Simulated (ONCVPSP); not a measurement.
## Pseudopotential generation for Mn (Z = 25): ONCV, PBE, fully relativistic.

```json
{
 "Element": "manganese",
 "Generator": "ONCVPSP 4.0.1",
 "Type": "optimised norm-conserving Vanderbilt (ONCV)",
 "Functional": "PBE",
 "Relativity": "fully relativistic",
 "Frozen core": "[Ne]",
 "Valence charge": "15",
 "Reference configuration": "3s2 3p6 3d5 4s2",
 "Partial waves": "3s+4s: rc 1.70 bohr, ncon 4, nbas 8, qcut 6.8 1/bohr, 2 projectors; 3p: rc 1.15 bohr, ncon 4, nbas 8, qcut 11.5 1/bohr, 2 projectors, debl 2.6 Ha; 3d: rc 0.95 bohr, ncon 3, nbas 6, qcut 12.1 1/bohr, local",
 "Local potential": "the d channel",
 "Core correction": "none"
}
```

Open shells are filled in proportion to 2j + 1.

All-electron outer shells of the reference configuration (PBE, scalar-relativistic, ld1.x):

```csv
shell,level (eV),outermost node (bohr),outermost maximum (bohr)
2p,-630.19,–,0.19
3s,-85.88,0.34,0.74
3p,-54.59,0.31,0.75
3d,-6.77,–,0.76
4s,-5.11,1.05,2.51
```

(1) Estimate the cutoffs (Ha) at which the residual kinetic energy of the hardest occupied pseudo-wave falls to 1 and 0.1 mHa per electron.

(2) Does the potential have ghost states?

(3) Which valence shell sets the plane-wave cutoff?

(4) Tests: 3s2 3p6 3d5 4s1; 3s2 3p6 3d5 4s0; 3s2 3p6 3d4 4s0; 3s2 3p6 3d5 4s0 4p1. Which has the largest error in its energy relative to the reference configuration, and how large is it?

Results:

(1) 70 Ha and 149 Ha.

(2) No bound ghost flagged; GHOST(+) flagged for s at 141.7 eV, p3/2 at 232.2 eV, p1/2 at 238.8 eV.

(3) 3d: 70 Ha for 1 mHa per electron, against 29 Ha for 3p.

(4) 3s2 3p6 3d4 4s0, with -11 meV (all-electron minus pseudo) on +56.53 eV.

Cost: the ONCVPSP run behind this took 3.4 s of wall time on one thread (processor not recorded).
